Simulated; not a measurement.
Reactions of FH3NOY (`[NH2][Y]([OH])[F]`).

Isolated molecules relaxed with PBE0-D4/def2-TZVP; ΔE leaves out vibrations. CCSD(T)/CBS adds triple-zeta CCSD(T) − MP2 to the extrapolated MP2 energy (def2 sets, frozen cores). This one scheme is used for every species. Double bonds are as drawn, so ΔE can hold a change between cis and trans. Functionals use def2-TZVPP. B3LYP here is the variant with VWN-RPA as its local correlation; programs differ in this. Elements past krypton have def2 core potentials. For Br, Ge, Mo, Y outer-core shells are correlated without core-valence functions, which leaves a few kJ/mol of doubt a bond. Scalar relativity is left out up to krypton. One conformer a species, not always the lowest.

| reaction | B3LYP-D4 (kJ/mol) | PBE-D4 (kJ/mol) |
| --- | --- | --- |
| `[NH2][Y]([OH])[F]` + `CCSC` → `[CH3][Y]([OH])[F]` + `CSCN` | 146 | 138 |
| `[NH2][Y]([OH])[F]` + `O[SiH](F)F` → `[OH][Y]([OH])[F]` + `N[SiH](F)F` | -30 | -28 |
| `[NH2][Y]([OH])[F]` + `[SiH3]/N=C/Cl` → `[NH2][Y]([F])[Cl]` + `O/C=N/[SiH3]` | -99 | -97 |
| `[NH2][Y]([OH])[F]` + `N[SiH2][GeH3]` → `[NH2][Y]([NH2])[F]` + `O[SiH2][GeH3]` | 39 | 39 |
| `[NH2][Y]([OH])[F]` + `N[Si](N)(O)O` → `[NH2][Y]([NH2])[OH]` + `N[Si](O)(O)F` | 49 | 52 |
| `[NH2][Y]([OH])[F]` + `[Cl][Al]([Br])[Br]` → `[OH][Y]([F])[Cl]` + `[NH2][Al]([Br])[Br]` | -78 | -71 |
| `[NH2][Y]([OH])[F]` + `CC/C(F)=C\F` → `[NH2][Y]([F])[F]` + `CC/C(O)=C/F` | -82 | -86 |
| `[NH2][Y]([OH])[F]` + `C[N](C)[Mo](=[O])(=[O])[F]` → `C[N](C)[Y]([NH2])[F]` + `[O]=[Mo](=[O])([OH])[F]` | 87 | 78 |
| `[NH2][Y]([OH])[F]` + `CSB(F)F` → `[OH][Y]([F])[F]` + `CSB(N)F` | -99 | -98 |

(1) Give the CCSD(T)/CBS values in the same order. (Best estimate.)

Largest T1 diagnostic: 0.025, for `[O]=[Mo](=[O])([OH])[F]`.

Answers

(1) Computed: 149, -29, -99, 39, 43, -78, -83, 92, -97 kJ/mol.

Wall-clock times of runs on species here (4 to 14 atoms): PBE-D4/def2-TZVPP single point (28 runs), 1 to 11 s each on 2 to 4 threads, plus one NVIDIA H100 GPU for 2 of the runs; PBE0-D4/def2-TZVP vibrational analysis (26 runs), 29 s to 5 min each on 2 to 4 threads, plus one NVIDIA H100 GPU for 2 of the runs. They ran on various AMD EPYC, Arm Neoverse and Intel Xeon processors (where recorded). Some hosts and some GPUs were shared, and the program was a development build.
